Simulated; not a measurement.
Computed order of ionisation of copernicium. At each step one electron was removed from each of the four highest sub-shells of the ion before, moves of one valence electron (up to charge 6) and the configuration listed by NIST were tried, and the lowest configuration was kept. Calculated with a radial shooting solver on a logarithmic mesh with Libxc functionals: Dirac Kohn-Sham, PBE, spin-unpolarised, spherical densities, finite nucleus; Fermi nuclear charge, rms radius of each element as measured or else 0.836 A^(1/3) + 0.57 fm. Sub-shells are occupied by j as written (lower j first in brackets).

[
 {"species": "Cn28+", "lowest configuration found": "[Hg] 5f(5/2: 4, 7/2: 0)", "margin to the next tried (eV)": "3.426", "IE (eV)": "769.88"},
 {"species": "Cn29+", "lowest configuration found": "[Xe] 4f14 5d10 5f(5/2: 4, 7/2: 0) 6s1", "margin to the next tried (eV)": "1.983", "IE (eV)": "798.59"},
 {"species": "Cn30+", "lowest configuration found": "[Xe] 4f14 5d10 5f(5/2: 4, 7/2: 0)", "margin to the next tried (eV)": "5.450", "IE (eV)": "836.50"},
 {"species": "Cn31+", "lowest configuration found": "[Xe] 4f14 5d10 5f(5/2: 3, 7/2: 0)", "margin to the next tried (eV)": "199.03", "IE (eV)": "874.99"},
 {"species": "Cn32+", "lowest configuration found": "[Xe] 4f14 5d10 5f(5/2: 2, 7/2: 0)", "margin to the next tried (eV)": "199.81", "IE (eV)": "913.99"},
 {"species": "Cn33+", "lowest configuration found": "[Xe] 4f14 5d10 5f(5/2: 1, 7/2: 0)", "margin to the next tried (eV)": "200.54", "IE (eV)": "953.50"},
 {"species": "Cn34+", "lowest configuration found": "[Xe] 4f14 5d10", "margin to the next tried (eV)": "201.22", "IE (eV)": "1195.4"},
 {"species": "Cn35+", "lowest configuration found": "[Xe] 4f14 5d(3/2: 4, 5/2: 5)", "margin to the next tried (eV)": "38.512", "IE (eV)": "1237.2"},
 {"species": "Cn36+", "lowest configuration found": "[Xe] 4f14 5d(3/2: 4, 5/2: 4)", "margin to the next tried (eV)": "39.115", "IE (eV)": "1279.3"},
 {"species": "Cn37+", "lowest configuration found": "[Xe] 4f14 5d(3/2: 4, 5/2: 3)", "margin to the next tried (eV)": "39.724", "IE (eV)": "1321.7"},
 {"species": "Cn38+", "lowest configuration found": "[Xe] 4f14 5d(3/2: 4, 5/2: 2)", "margin to the next tried (eV)": "40.338", "IE (eV)": "1364.5"},
 {"species": "Cn39+", "lowest configuration found": "[Xe] 4f14 5d(3/2: 4, 5/2: 1)", "margin to the next tried (eV)": "40.958", "IE (eV)": "1407.6"}
]

Spin polarisation and multiplet splitting are left out, so open shells lie too high by an amount that depends on their filling.

Time and hardware: 13 timed runs behind this needed 0.12 to 0.15 s of wall time each (median 0.13 s), on one thread (processor not recorded).
